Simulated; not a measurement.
Starting geometry of a relaxation: [C2H5Si]+, multiplicity 3.

```xyz
8

C      2.0309    -0.1726     0.1879
Si     0.2850     0.0064     0.0022
C     -1.5441     0.1138    -0.1278
H      2.4628    -0.8406     0.8498
H      2.6654     0.4734    -0.3392
H     -1.8567     1.1613    -0.3112
H     -1.9615    -0.4902    -0.9953
H     -2.0818    -0.2515     0.7335
```
Charge +1, spin multiplicity 3.

Question: Where does a relaxation with B3LYP (VWN5)/def2-TZVP, unrestricted take it?

Answer: After 27 energy evaluations the energy has fallen by 143.3 kJ/mol and the intended bonds are there. The end point (Cs): minimum.

Final geometry:
```xyz
8

C      1.7699    -0.1325     0.0927
Si     0.3073     0.8446    -0.3578
C     -1.3921     0.1614    -0.0975
H      1.6835    -1.1300     0.5212
H      2.7801     0.2397    -0.0473
H     -2.1718     0.8553    -0.4090
H     -1.4730    -0.7699    -0.6715
H     -1.5038    -0.0686     0.9692
```

At this level the state lies 42.1 kJ/mol above the end found at multiplicity 1. At the end point <S²> = 2.00. Bonds are judged by distance (1.2 times the sum of covalent radii, 1.32 for bridging hydrogen, 1.5 where pieces are held stiffly; atoms across a flat four-ring of two O, N, S or halogen bridges, and doubly bridged s-block atoms, are not joined).
